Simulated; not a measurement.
`FBCF` + `CC(C)I` → `FCBI` + `CC(C)F`  (formal exchange of groups at a B–F bond)

Program: an electronic-structure code. Geometries: PBE0-D4/def2-TZVP. ΔE: electronic, gas phase. CBS: MP2 limit from def2 TZ/QZ plus the TZ coupled-cluster correction, frozen cores. Functionals use def2-TZVPP. B3LYP here is the variant with VWN-RPA as its local correlation; programs differ in this. def2 core potentials past Kr. For I outer-core shells are correlated without core-valence functions, which leaves a few kJ/mol of doubt a bond. Each species was taken in one conformer, which may not be the lowest.

```csv
level,ΔE (kJ/mol),difference from CCSD(T)/CBS
LDA (SPW92),83.2,-14.5
r2SCAN-D4,87.1,-10.6
PBE0-D4,86.7,-11.0
r2SCAN0-D4,87.9,-9.8
ωB97X-V,87.3,-10.4
PBE-QIDH,91.8,-5.9
BLYP,89.5,-8.2
r2SCAN,86.6,-11.1
B3LYP,89.7,-8.0
HF/def2-SVP,85.6,-12.1
CCSD/def2-SVP,94.8,-2.9
HF/def2-TZVPP,89.4,-8.3
SCS-MP2/def2-TZVPP,101.4,3.7
CCSD/def2-TZVPP,94.7,-3.0
CCSD(T)/def2-TZVPP,95.7,-2.0
HF/def2-QZVPP,90.3,-7.4
CCSD(T)/CBS,97.7,0
```

**Question.** What do rigid-rotor, harmonic-oscillator terms from PBE0-D4/def2-TZVP frequencies (298.15 K, 1 bar) make of the CCSD(T)/CBS value? (An estimate is asked.)

**Answer.** Computed: ΔZPE = -0.9 kJ/mol, ΔH = +96.6 kJ/mol, ΔS = 0 J/(mol·K), ΔG = +96.5 kJ/mol.

Largest T1 diagnostic among the species: 0.012.

In def2-TZVPP, CCSD(T) changes the Hartree–Fock value by +6.3 kJ/mol (the triples alone add +0.9 kJ/mol) and MP2 changes it by +14.1 kJ/mol. Leaving LDA and LC-ωPBE aside and taking each functional with its dispersion term where it has one, the values, not all of them listed here, spread over 8.5 kJ/mol, from PBE-D4 to BLYP-D4.

CCSD(T)/CBS has its own doubt, a few kJ/mol and more with outer-core shells, so smaller differences from it don't rank the levels.

Wall-clock times of runs on species here (7 to 11 atoms): BLYP-D4/def2-TZVPP single point (4 runs), 1.4 to 2 s each; PBE-D4/def2-TZVPP single point (4 runs), 1.8 to 2.5 s each; CCSD(T)/def2-SVP single point (4 runs), 1.7 to 5.5 s each; wB97X-V/def2-TZVPP single point (4 runs), 5.5 to 7 s each; PBE0-D4/def2-TZVP relaxation (4 runs), 16 to 20 s each; PBE0-D4/def2-TZVP vibrational analysis (4 runs), 57 s to 2 min each. They ran on 2 to 4 threads of Arm Neoverse V1 or Arm Neoverse V2 (where recorded). Some hosts were shared with other jobs. The program was a development build.
